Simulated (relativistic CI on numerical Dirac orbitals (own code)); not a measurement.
Sg¹⁷⁺: q coefficients and field-shift factors

Method of calculation: Dirac-Coulomb-Breit CI, orbitals from a KLI potential per configuration, derivatives by finite differences, unscaled Slater integrals, QED left out (own radial code, finite nucleus).

Configuration list (outside the closed core [Xe] 4f14 5d10): 5f8 6s2 6p, 5f10 6s. The list is cut by size and lacks configurations that can hold low levels.

With x = (α/α₀)² − 1 an excitation energy changes as ω = ω₀ + qx; K = 2q/ω₀ is the relative enhancement. Terms are leading LS components, so labels can repeat. The field-shift factor is F = δν/δ⟨r²⟩ for the transition from the lowest level.

Lowest level 5f8 6s2 6p 6F°_11/2.

| Level | ω₀ (cm⁻¹) | q (cm⁻¹) | K | F (GHz/fm²) |
| --- | --- | --- | --- | --- |
| 5f8 6s2 6p 6G°_13/2 | 8516.0 | 5178 | 1.22 | -9.91 |
| 5f8 6s2 6p 6D°_7/2 | 8765.1 | -2845 | -0.649 | -3.71 |
| 5f8 6s2 6p 4F°_9/2 | 14240.2 | 4099 | 0.576 | -1.53 |
| 5f8 6s2 6p 8D°_9/2 | 17488.7 | 15110 | 1.73 | 9.05 |
| 5f8 6s2 6p 6D°_3/2 | 21763.4 | 5174 | 0.476 | 2.04 |
| 5f8 6s2 6p 8G°_5/2 | 23225.3 | 15010 | 1.29 | 11.7 |
| 5f8 6s2 6p 6G°_11/2 | 27111.2 | 13100 | 0.966 | 7.44 |
| 5f8 6s2 6p 6D°_5/2 | 28783.0 | 12360 | 0.859 | -2.44 |
| 5f8 6s2 6p 8G°_1/2 | 30634.0 | 20880 | 1.36 | 18.2 |
| 5f8 6s2 6p 8G°_7/2 | 31750.6 | 19030 | 1.2 | 10.3 |
| 5f8 6s2 6p 4L°_13/2 | 38010.1 | 8676 | 0.457 | 4.43 |
| 5f8 6s2 6p 6F°_3/2 | 38207.1 | 26300 | 1.38 | 9.2 |
| 5f8 6s2 6p 6F°_11/2 | 38507.8 | 24630 | 1.28 | -0.0147 |

At this charge energies of transitions that change n are usually good to better than 1 %, and those within a shell (Δn = 0) to a few per cent. Terms inside the open d or f shell come out 10 to 20 % too wide with unscaled integrals.
